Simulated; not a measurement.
Kinetic energies: the exact non-interacting value of the Kohn-Sham orbitals and orbital-free approximations, in hartree. Species: Be [He] 2s2; As [Ar] 3d10 4s2 4p3; Th4+ [Rn]; Ge2+ [Ar] 3d10 4s2; Mc [Rn] 5f14 6d10 7s2 7p3. Method: non-relativistic Kohn-Sham, r2SCAN, spin-polarised, spherical densities, point nucleus; meta-GGA in the generalised Kohn-Sham scheme; computed with a radial shooting solver on a logarithmic mesh with Libxc functionals. Every spin shell is full or empty, so the densities are truly spherical. Functionals are evaluated on that one density, not self-consistently.

functional           Be       As     Th4+     Ge2+       Mc
exact           14.5821  2234.47  24356.9  2074.77  43583.2
Thomas-Fermi     13.115   2098.8    23279   1947.0    41797
TF + vW/9        14.634   2217.5    24200   2058.4    43314
TF + vW/5        15.849   2312.4    24937   2147.6    44528
APBEK            14.624   2236.3    24373   2076.0    43606
revAPBEK         14.745   2241.4    24405   2080.8    43655
Perdew 92        14.637   2217.7    24202   2058.7    43317
Pearson          13.996   2209.0    24166   2050.2    43263
LKT              22.567   2738.6    28072   2548.9    49642
PG1              21.488   2633.3    27250   2450.1    48290
DePristo-Kress   14.412   2232.2    24313   2072.3    43496
Ernzerhof        14.948   2225.6    24248   2066.1    43389

Time and hardware: 5 timed runs behind this took 0.09 to 0.31 s of wall time each (median 0.17 s), on one thread (processor not recorded).
